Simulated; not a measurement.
Relaxation of C2H5AlO (intended: SMILES C=C[O][AlH2]; positions of O3 and Al4 exchanged). Method: PBE/def2-TZVP, restricted.

Input:
```yaml
crystal:
  periodic: [false, false, false]
  atoms:
    - { symbol: C, position_ang: [-1.8775, -0.3629, 0.5196] }
    - { symbol: C, position_ang: [-0.6336, -0.4062, 0.0608] }
    - { symbol: O, position_ang: [1.955, 0.6918, -0.4143] }
    - { symbol: Al, position_ang: [0.2014, 0.6978, 0.2102] }
    - { symbol: H, position_ang: [-2.2513, 0.5262, 1.011] }
    - { symbol: H, position_ang: [-2.5297, -1.2189, 0.4055] }
    - { symbol: H, position_ang: [-0.277, -1.3052, -0.4285] }
    - { symbol: H, position_ang: [2.5367, -0.6043, -1.1438] }
    - { symbol: H, position_ang: [2.876, 1.9818, -0.2204] }
basis:
  gaussian: { orbitals: def2-TZVP }
hamiltonian:
  xc: pbe
magnetization:
  spin_polarized: false
relax:
  f_tol: 0.004
  max_steps: 150
  escape_saddle: false
```

Output:

```
[...]
these checks for a lower state are left out or cut short: starts, cluster_reference, orbital_swaps, neighbouring_geometries, increment
integrals: 0.06 GiB planned
990 factors; their error is unknown
mean field: 0.51 GiB planned
mean field -10791.08359977 eV, -396.5650078324 hartree, gradient 2.6e-5 eV, S^2 0.000000; 0 other end points of the search recorded, 0 dependent functions left out
the calculation of the forces begins
reference -10791.08363980 eV, -396.5650093035 hartree; 19, 19 occupied and 141, 141 virtual orbitals, 990 factors
relax step  24: F+E_penalty+E_count = -10791.08359977 eV  Δ(F+E_penalty+E_count) = -4.928e-4 eV  max|allowed force component| = 6.341e-2 eV/Å  Δτ_max = 0.0384 Å  (31 SCF iters, accepted)
these checks for a lower state are left out or cut short: starts, cluster_reference, orbital_swaps, neighbouring_geometries, increment
integrals: 0.06 GiB planned
990 factors; their error is unknown
mean field: 0.51 GiB planned
mean field evaluation 224: about -10791.0838 eV, gradient 4.5e-1 eV
mean field -10791.08402936 eV, -396.5650236195 hartree, gradient 1.3e-5 eV, S^2 0.000000; 0 other end points of the search recorded, 0 dependent functions left out
the calculation of the forces begins
reference -10791.08406935 eV, -396.5650250891 hartree; 19, 19 occupied and 141, 141 virtual orbitals, 990 factors
relax step  25: F+E_penalty+E_count = -10791.08402936 eV  Δ(F+E_penalty+E_count) = -4.296e-4 eV  max|allowed force component| = 4.615e-2 eV/Å  Δτ_max = 0.0272 Å  (32 SCF iters, accepted)
these checks for a lower state are left out or cut short: starts, cluster_reference, orbital_swaps, neighbouring_geometries, increment
integrals: 0.06 GiB planned
990 factors; their error is unknown
mean field: 0.51 GiB planned
mean field -10791.08428202 eV, -396.5650329047 hartree, gradient 1.3e-5 eV, S^2 0.000000; 0 other end points of the search recorded, 0 dependent functions left out
the calculation of the forces begins
reference -10791.08432203 eV, -396.5650343751 hartree; 19, 19 occupied and 141, 141 virtual orbitals, 990 factors
relax step  26: F+E_penalty+E_count = -10791.08428202 eV  Δ(F+E_penalty+E_count) = -2.527e-4 eV  max|allowed force component| = 5.716e-2 eV/Å  Δτ_max = 0.0286 Å  (32 SCF iters, accepted)
these checks for a lower state are left out or cut short: starts, cluster_reference, orbital_swaps, neighbouring_geometries, increment
integrals: 0.06 GiB planned
990 factors; their error is unknown
mean field: 0.51 GiB planned
mean field -10791.08448935 eV, -396.5650405237 hartree, gradient 2.7e-5 eV, S^2 0.000000; 0 other end points of the search recorded, 0 dependent functions left out
the calculation of the forces begins
reference -10791.08452939 eV, -396.5650419952 hartree; 19, 19 occupied and 141, 141 virtual orbitals, 990 factors
relax step  27: F+E_penalty+E_count = -10791.08448935 eV  Δ(F+E_penalty+E_count) = -2.073e-4 eV  max|allowed force component| = 5.716e-2 eV/Å  Δτ_max = 0.0251 Å  (31 SCF iters, accepted)
these checks for a lower state are left out or cut short: starts, cluster_reference, orbital_swaps, neighbouring_geometries, increment
integrals: 0.07 GiB planned
990 factors; their error is unknown
mean field: 0.51 GiB planned
mean field -10791.08474591 eV, -396.5650499523 hartree, gradient 1.2e-5 eV, S^2 0.000000; 0 other end points of the search recorded, 0 dependent functions left out
the calculation of the forces begins
reference -10791.08478605 eV, -396.5650514274 hartree; 19, 19 occupied and 141, 141 virtual orbitals, 990 factors
relax step  28: F+E_penalty+E_count = -10791.08474591 eV  Δ(F+E_penalty+E_count) = -2.566e-4 eV  max|allowed force component| = 8.304e-2 eV/Å  Δτ_max = 0.0587 Å  (31 SCF iters, accepted)
these checks for a lower state are left out or cut short: starts, cluster_reference, orbital_swaps, neighbouring_geometries, increment
integrals: 0.07 GiB planned
990 factors; their error is unknown
mean field: 0.51 GiB planned
mean field evaluation 256: about -10791.0849 eV, gradient 2.6e-5 eV
mean field -10791.08490126 eV, -396.5650556611 hartree, gradient 2.6e-5 eV, S^2 0.000000; 0 other end points of the search recorded, 0 dependent functions left out
the calculation of the forces begins
reference -10791.08494141 eV, -396.5650571366 hartree; 19, 19 occupied and 141, 141 virtual orbitals, 990 factors
relax step  29: F+E_penalty+E_count = -10791.08490126 eV  Δ(F+E_penalty+E_count) = -1.553e-4 eV  max|allowed force component| = 4.373e-2 eV/Å  Δτ_max = 0.0105 Å  (32 SCF iters, accepted)
these checks for a lower state are left out or cut short: starts, cluster_reference, orbital_swaps, neighbouring_geometries, increment
integrals: 0.07 GiB planned
990 factors; their error is unknown
mean field: 0.51 GiB planned
mean field -10791.08501072 eV, -396.5650596838 hartree, gradient 2.5e-5 eV, S^2 0.000000; 0 other end points of the search recorded, 0 dependent functions left out
the calculation of the forces begins
reference -10791.08505088 eV, -396.5650611598 hartree; 19, 19 occupied and 141, 141 virtual orbitals, 990 factors
relax step  30: F+E_penalty+E_count = -10791.08501072 eV  Δ(F+E_penalty+E_count) = -1.095e-4 eV  max|allowed force component| = 2.200e-2 eV/Å  Δτ_max = 0.0132 Å  (32 SCF iters, accepted)
these checks for a lower state are left out or cut short: starts, cluster_reference, orbital_swaps, neighbouring_geometries, increment
integrals: 0.07 GiB planned
990 factors; their error is unknown
mean field: 0.51 GiB planned
mean field -10791.08511060 eV, -396.5650633544 hartree, gradient 1.2e-5 eV, S^2 0.000000; 0 other end points of the search recorded, 0 dependent functions left out
the calculation of the forces begins
reference -10791.08515080 eV, -396.5650648318 hartree; 19, 19 occupied and 141, 141 virtual orbitals, 990 factors
relax step  31: F+E_penalty+E_count = -10791.08511060 eV  Δ(F+E_penalty+E_count) = -9.988e-5 eV  max|allowed force component| = 6.797e-3 eV/Å  Δτ_max = 0.0283 Å  (32 SCF iters, accepted)
these checks for a lower state are left out or cut short: starts, cluster_reference, orbital_swaps, neighbouring_geometries, increment
integrals: 0.07 GiB planned
990 factors; their error is unknown
mean field: 0.51 GiB planned
mean field -10791.08513519 eV, -396.5650642579 hartree, gradient 2.7e-5 eV, S^2 0.000000; 0 other end points of the search recorded, 0 dependent functions left out
the calculation of the forces begins
reference -10791.08517544 eV, -396.5650657372 hartree; 19, 19 occupied and 141, 141 virtual orbitals, 990 factors
relax step  32: F+E_penalty+E_count = -10791.08513519 eV  Δ(F+E_penalty+E_count) = -2.459e-5 eV  max|allowed force component| = 9.020e-3 eV/Å  Δτ_max = 0.0246 Å  (31 SCF iters, accepted)
these checks for a lower state are left out or cut short: starts, cluster_reference, orbital_swaps, neighbouring_geometries, increment
integrals: 0.07 GiB planned
990 factors; their error is unknown
mean field: 0.51 GiB planned
mean field -10791.08514053 eV, -396.5650644543 hartree, gradient 2.5e-5 eV, S^2 0.000000; 0 other end points of the search recorded, 0 dependent functions left out
the calculation of the forces begins
reference -10791.08518078 eV, -396.5650659335 hartree; 19, 19 occupied and 141, 141 virtual orbitals, 990 factors
relax step  33: F+E_penalty+E_count = -10791.08514053 eV  Δ(F+E_penalty+E_count) = -5.343e-6 eV  max|allowed force component| = 3.742e-3 eV/Å  Δτ_max = 0.0047 Å  (32 SCF iters, accepted)
integrals: 0.07 GiB planned
990 factors; their error is unknown
mean field: 0.51 GiB planned
mean field evaluation 288: about -10791.0851 eV, gradient 2.0e-4 eV
mean field -10791.08514053 eV, -396.5650644543 hartree, gradient 2.5e-5 eV, S^2 0.000000; 1 other end points of the search recorded, 0 dependent functions left out
the calculation of the forces begins
reference -10791.08518078 eV, -396.5650659335 hartree; 19, 19 occupied and 141, 141 virtual orbitals, 990 factors
Total energy: -10791.08518078 eV, -396.5650659335 hartree
Atom 0 at    -1.817202    -0.482410     0.529342 Å, force     0.003343     0.001044    -0.001325 eV/Å
Atom 1 at    -0.643021    -0.248337    -0.088598 Å, force    -0.003422     0.001853     0.002774 eV/Å
Atom 2 at     2.061642     0.654534    -0.621392 Å, force     0.001867    -0.003087     0.000521 eV/Å
Atom 3 at     0.254819     1.531911     0.232506 Å, force    -0.001585    -0.002855    -0.000564 eV/Å
Atom 4 at    -2.282191     0.275903     1.175038 Å, force     0.001739     0.000104    -0.001211 eV/Å
Atom 5 at    -2.386858    -1.416323     0.441581 Å, force     0.000184    -0.001386    -0.000677 eV/Å
Atom 6 at    -0.273162    -1.075184    -0.722933 Å, force    -0.001451     0.000207     0.000901 eV/Å
Atom 7 at     2.188264    -0.314513    -0.593744 Å, force    -0.002180     0.003742    -0.000011 eV/Å
Atom 8 at     2.897709     1.074518    -0.351700 Å, force     0.001505     0.000376    -0.000408 eV/Å
Dipole moment:     0.732985    -0.469645    -0.159186 e Å
```

Vibrations at the relaxed geometry, end of the output:

```
Atom 0 at    -1.817202    -0.482410     0.529342 Å, force     0.003308     0.001103    -0.001295 eV/Å
Atom 1 at    -0.643021    -0.248337    -0.088598 Å, force    -0.003422     0.001906     0.002787 eV/Å
Atom 2 at     2.061642     0.654534    -0.621393 Å, force     0.002000    -0.003026     0.000488 eV/Å
Atom 3 at     0.254819     1.531912     0.232506 Å, force    -0.001691    -0.003021    -0.000581 eV/Å
Atom 4 at    -2.282191     0.275903     1.175038 Å, force     0.001752     0.000099    -0.001218 eV/Å
Atom 5 at    -2.386858    -1.416323     0.441581 Å, force     0.000179    -0.001390    -0.000668 eV/Å
Atom 6 at    -0.273162    -1.075184    -0.722933 Å, force    -0.001444     0.000217     0.000898 eV/Å
Atom 7 at     2.188264    -0.314513    -0.593744 Å, force    -0.002190     0.003732    -0.000016 eV/Å
Atom 8 at     2.897709     1.074518    -0.351700 Å, force     0.001509     0.000381    -0.000395 eV/Å
Dipole moment:     0.732985    -0.469642    -0.159185 e Å
Vibrations: 37.18 104.55 194.01 204.39 255.77 267.52 352.51 451.02 574.27 940.24 952.96 1019.86 1232.64 1387.94 1547.21 1567.56 2939.38 2996.64 3061.20 3590.85 3737.14 cm⁻¹, zero-point energy 1.699504 eV
```

Outcome: it rearranges (lost C2–O3, Al4–H8, Al4–H9; formed C2–Al4, O3–H8, O3–H9); minimum. The run left the plane of its flat start without a push: numerical noise or an electronic solution of lower symmetry broke it. Another start of this set ends 33.1 kcal/mol lower at this level (the intended structure, SMILES C=C[O][AlH2]; Cs). Bonds are judged by distance (1.2 times the sum of covalent radii, 1.32 for bridging hydrogen, 1.5 where pieces are held stiffly; atoms across a flat four-ring of two O, N, S or halogen bridges, and doubly bridged s-block atoms, are not joined). Atom labels in these lines count from 1, the log counts from 0.
